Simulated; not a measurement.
## Loss of H2: C2H5OSi → SiH2(OH)(CC) + H2

Species: C2H5OSi `[H]/[C]=C/[SiH2]O`, doublet; SiH2(OH)(CC), doublet; H2 (hydrogen), singlet. 

Shapes, held fixed at every level: PBE0-D4/def2-TZVP. Flexible molecules stand in one conformer, not always the lowest. Programs: an electronic-structure code. The zero-point and thermal change to 298 K, harmonic and unscaled (PBE0-D4/def2-TZVP), is -20.6 kJ/mol.

Problem. Estimate ΔH(298 K) of this reaction.

Solution. B2PLYP/def2-TZVPP gives ΔH(298 K) = +246.5 kJ/mol; the levels span +222.7 to +301.7. The median of the levels is +261.0. No measured value is set beside it here. Spin contamination: C2H5OSi (⟨S²⟩ up to 0.92), SiH2(OH)(CC) (⟨S²⟩ up to 1.16). Open shells run unrestricted unless RO is named. Core time is wall time times threads, on shared x86 and Arm servers, and rough.

| level | kind | ΔH(298 K) (kJ/mol) | core time (sum over the molecules) |
| --- | --- | --- | --- |
| HF/def2-TZVPP | Hartree–Fock | +222.7 | – |
| SPW92/def2-TZVPP | LDA | +301.7 | 19 s |
| r2SCAN-D4/def2-TZVPP | meta-GGA | +260.1 | 52 s |
| B3LYP-D4/def2-TZVPP | global hybrid | +256.6 | 52 s |
| PBE0-D4/def2-TZVPP | global hybrid | +275.5 | 36 s |
| r2SCAN0-D4/def2-TZVPP | global hybrid | +270.0 | 51 s |
| wB97M-V/def2-TZVPP | range-separated hybrid | +261.9 | 2.8 min |
| B2PLYP/def2-TZVPP | double hybrid | +246.5 | 65 s |

Time and hardware: 27 timed runs behind this (inputs of 2 to 9 atoms) took 0.05 s to 3.3 min of wall time each (median 7.1 s), on 2 threads of AMD EPYC 7R13 (where recorded), plus one NVIDIA H100 GPU for one of the runs. Some hosts and some GPUs were shared, so the times are rough. The program was a development build.
